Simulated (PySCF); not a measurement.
EPR parameters of C7H11O

Species: C7H11O (doublet state).
Atom-mapped SMILES: `[CH2:1]=[C:2][CH2:3][C@:4]1([CH3:5])[CH2:6][CH2:7][O:8]1` (hydrogens: H9, H10 on C1; H11, H12 on C3; H13, H14, H15 on C5; H16, H17 on C6; H18, H19 on C7)

Cartesian coordinates in Å at the GFN2-xTB level; atoms count from 1:
```xyz
19
C7H11O angstrom
C      2.9483   -0.1859   -0.4517
C      1.8487    0.4803   -0.3082
C      0.5168    0.6452   -0.8718
C     -0.5760    0.3454    0.1662
C     -0.4959    1.3066    1.3412
C     -0.7094   -1.1416    0.5414
C     -2.0639   -1.0587   -0.1626
O     -1.8827    0.3278   -0.4457
H      3.7978   -0.0418    0.1999
H      3.1156   -0.9275   -1.2383
H      0.3648   -0.0203   -1.7362
H      0.3835    1.6726   -1.2225
H      0.4635    1.1826    1.8387
H     -1.3001    1.1058    2.0449
H     -0.5891    2.3323    0.9932
H     -0.7584   -1.3343    1.6096
H      0.0226   -1.8006    0.0825
H     -2.1560   -1.6475   -1.0802
H     -2.9400   -1.2311    0.4686
```

The hyperfine couplings belong to this conformer and change with its torsions.

The calculation used UKS B3LYP, pcH-1 on C H O, non-relativistic, mean-field spin-orbit, GIAO in PySCF 2.14.0. Isolated species at its GFN2-xTB geometry (one conformer only). A GFN2-xTB geometry isn't a minimum of the functional, and hyperfine couplings can be far from their values at a DFT geometry. The SCF solution wasn't tested for stability.

| Quantity | Value |
| --- | --- |
| g1, g2, g3 | 2.00156, 2.00216, 2.00289 |
| g_iso | 2.00220 |
| Form of g | rhombic: the two nearest values differ by 45 % of g3 − g1 |
| ⟨S²⟩ | 0.7583 (exact 0.7500) |
| α and β electrons | 31, 30 |
| Total energy | -348.48786 Eh |
| Basis functions | 310 |

Isotropic coupling and dipolar principal values T1 to T3, in MHz; ρ(0) is the spin density at the nucleus:

```tsv
atom	isotope	a_iso	T1	T2	T3	Mulliken spin population	ρ(0) (bohr⁻³)
C1	13C	-2.4	-17.3	1.6	15.7	-0.16	-0.0022
C2	13C	269.2	-81.6	-61.9	143.4	0.98	0.2394
C3	13C	13.3	-5.3	-4.4	9.8	-0.05	0.0118
C4	13C	11.4	-1.8	-1.2	3.1	0.01	0.0102
C5	13C	2.5	-1.8	-0.4	2.2	0.01	0.0022
C6	13C	-0.5	-0.5	-0.4	1.0	0.00	-0.0005
C7	13C	0.4	-0.3	-0.2	0.5	0.00	0.0004
O8	17O	0.4	-0.1	0.0	0.1	0.00	-0.0006
H9	1H	114.1	-6.4	-5.2	11.6	0.04	0.0255
H10	1H	177.0	-4.6	-1.9	6.4	0.10	0.0396
H11	1H	133.6	-5.8	-1.4	7.2	0.07	0.0299
H12	1H	25.0	-6.8	-5.2	12.0	0.01	0.0056
H13	1H	4.2	-6.3	-3.7	10.0	0.00	0.0009
H14	1H	0.3	-1.7	-1.2	2.9	0.00	0.0001
H15	1H	-0.2	-2.3	-2.0	4.3	0.00	0.0000
H16	1H	0.1	-1.4	-1.3	2.7	0.00	0.0000
H17	1H	0.0	-2.5	-2.0	4.5	0.00	0.0000
H18	1H	0.1	-0.9	-0.7	1.6	0.00	0.0000
H19	1H	0.1	-0.6	-0.5	1.1	0.00	0.0000
```

The largest Mulliken spin populations are on C2 (+0.98), C1 (-0.16), H10 (+0.10) and H11 (+0.07). No atom but C2 exceeds +0.15.

Axes: g2 points within 12° of the C1–H10 bond.

Under fast tumbling the dipolar parts average out, and these isotropic splittings remain: 1 × 1H (H10, I = 1/2, 2 lines) with 6.32 mT, 1 × 1H (H11, I = 1/2, 2 lines) with 4.77 mT, 1 × 1H (H9, I = 1/2, 2 lines) with 4.07 mT, 1 × 1H (H12, I = 1/2, 2 lines) with 0.89 mT and 3 × 1H (H13/H14/H15, I = 1/2, 4 lines) with 0.05 mT.

Nuclei that the bonding pattern makes equivalent are averaged, as if the motion that swaps them (rotation, inversion, ring flip) were fast.

The 13C coupling of C2 (269.2 MHz) shows only in satellite lines or after enrichment, since that isotope makes up about 1.07 % of natural carbon.

Run time: the PySCF run behind this (19 atoms in its input) took 82 s of wall time on one thread of Arm Neoverse V2, with a peak memory of 1.1 GiB. The host was shared with other jobs.
